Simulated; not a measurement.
Which method gave which barrier?

Saddle point of CH8AsGaO, singlet (CH₅GaO ([CH3][O][GaH2]) + AsH₃ → GaAsH₄ ([GaH2][AsH2]) + CH₄O ([CH3][OH]) (still joined by a long Ga–O bond); bonds formed: O2–H6; dative contacts that become bonds: Ga1–As7; bonds broken: H6–As7; bonds weakened to dative contacts: Ga1–O2), PBE0-D4/def2-TZVP structure:

```json
{"atom": "Ga1", "x (Å)": "-1.1978", "y (Å)": "0.0929", "z (Å)": "1.0243"}
{"atom": "O2", "x (Å)": "0.6247", "y (Å)": "0.5442", "z (Å)": "0.6391"}
{"atom": "C3", "x (Å)": "0.9001", "y (Å)": "1.4864", "z (Å)": "-0.3724"}
{"atom": "H4", "x (Å)": "-1.3495", "y (Å)": "-0.4560", "z (Å)": "2.4707"}
{"atom": "H5", "x (Å)": "-2.1859", "y (Å)": "0.8539", "z (Å)": "0.0875"}
{"atom": "H6", "x (Å)": "0.3928", "y (Å)": "-0.7190", "z (Å)": "0.0862"}
{"atom": "As7", "x (Å)": "-0.5871", "y (Å)": "-2.1154", "z (Å)": "-0.3605"}
{"atom": "H8", "x (Å)": "0.4785", "y (Å)": "2.4656", "z (Å)": "-0.1231"}
{"atom": "H9", "x (Å)": "1.9823", "y (Å)": "1.5930", "z (Å)": "-0.4798"}
{"atom": "H10", "x (Å)": "0.4851", "y (Å)": "1.1776", "z (Å)": "-1.3422"}
{"atom": "H11", "x (Å)": "0.5422", "y (Å)": "-2.9799", "z (Å)": "0.1459"}
{"atom": "H12", "x (Å)": "-0.0853", "y (Å)": "-1.9432", "z (Å)": "-1.7757"}
```

Program: an electronic-structure code. Basis: def2-TZVPP, with def2-QZVPP for the basis limit. Cores are frozen in the correlated methods. Filled d shells of the heavier atoms are correlated. The def2 sets are not built for correlating such inner shells, so the correlated values are less sure here. Extrapolation: Hartree–Fock as exp(−7.88 √X), correlation as X^−2.97. Four methods, as single points on the PBE0-D4 structures, gave these electronic barriers from the start structure: 45.9, 73.1, 91.1, 146.6 kJ/mol.

Task: The methods were, in alphabetical order, CCSD(T), HF, r2SCAN-D4, SPW92. Which gave which? (Judge from chemistry; the calculation decides.)

Result: By the calculation: SPW92 45.9; r2SCAN-D4 73.1; CCSD(T) 91.1; HF 146.6 kJ/mol. For comparison, CCSD(T) at an estimated basis limit (MP2 extrapolated from triple and quadruple zeta, plus CCSD(T) − MP2 in triple zeta) gives 85.5 kJ/mol.

T1 diagnostic: at most 0.013.

Labels in which every atom is bracketed show which atoms are joined, not bond orders.

For scale, one of the runs: CCSD(T)/def2-TZVPP, 270 basis functions, launched by `dft run in.yaml --threads 8 --pin off --events-out ev --progress --plain --max-ram 19148MiB`. Hardware: 8 CPU threads of an Arm Neoverse V2, shared host. Wall time 4.4 min; peak host memory 7.3 GiB.
